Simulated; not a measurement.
Reactions of `C[SiH](C)[AlH][OH]`.

Computed with an electronic-structure code on PBE0-D4/def2-TZVP structures; ΔE is electronic, products minus reactants. CCSD(T)/CBS is the MP2 limit (def2-TZVPP, def2-QZVPP) plus CCSD(T) − MP2 in def2-TZVPP, frozen cores. This one scheme is used for every species, atoms too. For atomizations the MP2-based limit and the directly extrapolated one differ by several kJ/mol either way, and by 10 to 25 for some Ge, Se and Sn compounds, so smaller differences from it don't rank the levels. No spin–orbit coupling; open shells (•) take unrestricted orbitals. Spin–orbit coupling would lower the free atoms: a little for Al, C, O, Si. Bonds to Ga are less sure, by a few kJ/mol each and by 10 to 20 or more in all where they break to atoms, as the def2 sets lack core-valence functions. Scalar relativity is left out up to krypton. Each species was taken in one conformer, which may not be the lowest.

**Question.** Order these by ΔE at CCSD(T)/CBS, lowest first. (Estimate.)
A. `C[SiH](C)[AlH][OH]` → `[CH3][AlH][O][SiH2]C`
B. `C[SiH](C)[AlH][OH]` + `BN[SiH2]C` → `BN([SiH2]C)[SiH](C)C` + `[OH][AlH2]`
C. `C[SiH](C)[AlH][OH]` → `C[SiH2][Al]([CH3])[OH]`
D. `C[SiH](C)[AlH][OH]` → `C[Si]C` + `[OH][AlH2]`
E. `C[SiH](C)[AlH][OH]` + `[NH2][Ga]([NH2])[OH]` → `C[O][Ga]([NH2])[NH2]` + `C[SiH2][AlH][OH]`
F. `C[SiH](C)[AlH][OH]` + `OC(Cl)Cl` → `C[SiH2][AlH][OH]` + `COC(Cl)Cl`
G. `C[SiH](C)[AlH][OH]` → Al• + 2 C• + 9 H• + O• + Si•
H. `C[SiH](C)[AlH][OH]` → `CO[SiH2][AlH][CH3]`

**Answer.** A (-124.4 kJ/mol), B (-61.7 kJ/mol), C (-9.2 kJ/mol), F (+85.1 kJ/mol), E (+98.6 kJ/mol), H (+157.1 kJ/mol), D (+225.7 kJ/mol), G (+4963.3 kJ/mol).

Largest T1 diagnostic: 0.018, for Al•.

Wall times of runs on species here (5 to 21 atoms): PBE0-D4/def2-TZVPP single point (13 runs), 0.7 to 12 s each on 2 to 4 threads, plus one NVIDIA H100 GPU for one of the runs; PBE0-D4/def2-TZVP vibrational analysis (10 runs), 22 s to 8.5 min each on 2 to 4 threads. They ran on various AMD EPYC, Arm Neoverse and Intel Xeon processors (where recorded). Some hosts and some GPUs were shared, and the program was a development build.
